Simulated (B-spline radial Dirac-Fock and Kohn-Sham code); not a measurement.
**Fr⁺: non-radiative channels of the N7 vacancy**

System: Fr⁺, configuration 1s2 2s2 2p6 3s2 3p6 3d10 4s2 4p6 4d10 4f14 5s2 5p6 5d10 6s2 6p6.

Model: independent-particle rates on relativistic LDA orbitals of the hole state (multipoles up to L = 3, Coulomb Auger matrix elements, transition energies from Dirac-Fock). Program: a radial B-spline solver. Kinetic energies are configuration averages from the vacuum level; the two-hole energies are estimated from single-hole states.

```
transition  kinetic energy (eV)  width (meV)  share (%)
   N7-O3O4                15.57         8.44        7.2
   N7-O3O5                21.83         27.0       23.0
   N7-O3P1                52.43         4.90        4.2
   N7-O3P3                75.50         5.98        5.1
   N7-O4O4                100.5         1.85        1.6
   N7-O4O5                105.4         23.3       19.8
   N7-O5O5                110.7         25.8       22.0
   N7-O5P1                141.7         1.96        1.7
   N7-O4P3                159.5         3.47        3.0
   N7-O5P3                164.6         7.89        6.7
```

The listed channels hold 94 % of the non-radiative rate. Summed by principal shells, of 0.117 eV in all: NOO 73.5 %, NOP 25.9 %, NPP 0.5 %.

Values without a named source are computed, but for edge energies of neutral atoms, which are taken from tables.
